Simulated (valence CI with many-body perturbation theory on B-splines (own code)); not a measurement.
Which ion has this spectrum?

A relativistic CI+MBPT calculation for an atom or ion with 7 electrons gives these levels (Ry):

```
  J  Parity       E     g
3/2     odd     0.0  1.27
3/2     odd   516.6  1.40
5/2     odd   517.8  1.12
1/2     odd   525.0  0.55
5/2    even   560.4  1.39
1/2    even   573.4  1.91
3/2    even   573.5  1.14
3/2     odd  1044.4  1.26
3/2    even  1081.6  1.56
5/2    even  1084.5  1.24
3/2    even  1093.9  0.95
1/2    even  1094.0  1.30
3/2     odd  1142.4  1.26
1/2    even  1217.1  1.96
```

The energies are calculated, and their last digits are not significant.

(1) Which is it?
A. Md94+
B. Lr96+
C. Fm93+
D. Sg99+

Results:

(1) B. Lr96+, ground level (2s^2 2p1/2^2 2p3/2) J=3/2.

Run time: the run behind this took 1.9 min (wall time) on one thread of Arm Neoverse V1. The host was shared, so the time is rough.
